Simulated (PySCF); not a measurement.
The numbers below are computed, except where a source is named.
**Si2GeH7O3**

Si2GeH7O3 is a small molecule (built as: Si site whose three back bonds go to OSiH3, GeH3, H; end group OO), neutral, doublet. The structure, one conformer, was relaxed in the gas phase by PBE0-D3(BJ)/def2-SVP. No frequency run checks that it is a minimum.

SMILES: [O]O[SiH]([GeH3])O[SiH3]

| atom | x (Å) | y (Å) | z (Å) |
| --- | --- | --- | --- |
| Si1 | -0.188 | -0.835 | 0.892 |
| O2 | -1.166 | -0.619 | -0.409 |
| Si3 | -1.626 | 0.625 | -1.435 |
| Ge4 | 2.105 | -0.533 | 0.348 |
| O5 | -0.609 | 0.390 | 2.074 |
| O6 | -0.497 | 1.567 | 1.496 |
| H7 | -0.536 | -2.098 | 1.590 |
| H8 | -2.583 | 1.532 | -0.744 |
| H9 | -0.421 | 1.383 | -1.880 |
| H10 | -2.286 | -0.008 | -2.609 |
| H11 | 2.573 | -1.683 | -0.561 |
| H12 | 2.948 | -0.539 | 1.634 |
| H13 | 2.298 | 0.801 | -0.388 |

EPR values by unrestricted B3LYP, IGLO-III on O Si, def2-TZVP-core on Ge, pcH-1 on H (-core: s and p functions uncontracted, three tight s functions added).

(1) Predict g and the largest hyperfine couplings. Where does the spin sit?

(2) How do the isotropic couplings move with BHandHLYP?

Results:

(1) g = 2.0022, 2.0082, 2.0444. The spin sits on O6 (71 %, bonded to 1 O), O5 (28 %, bonded to 1 O + 1 Si) by Mulliken populations.
| atom | isotope | isotropic (MHz) | dipolar, principal values (MHz) |
| --- | --- | --- | --- |
| O6 | 17O | -51.1 | -228.9, 113.2, 115.7 |
| O5 | 17O | -29.6 | -110.4, 53.4, 57.1 |
| Si1 | 29Si | 9.2 | -0.8, -0.2, 0.9 |
| H8 | 1H | 3.4 | -2.5, -2.3, 4.8 |
| H13 | 1H | 4.3 | -1.8, -1.5, 3.3 |
| H7 | 1H | -3.0 | -2.7, -2.4, 5.1 |

(2) O6 -51.1 to -85.0 MHz, O5 -29.6 to -44.8 MHz, Si1 9.2 to 9.1 MHz, H8 3.4 to 2.7 MHz.

Hyperfine couplings lack scalar relativity, which matters from Cu on.

Time and hardware: of two timed runs behind this (inputs of 13 atoms), the shorter took 4.6 min of wall time and the longer 4.7 min, on one thread of Arm Neoverse V1. The hosts were shared, so the times are rough.
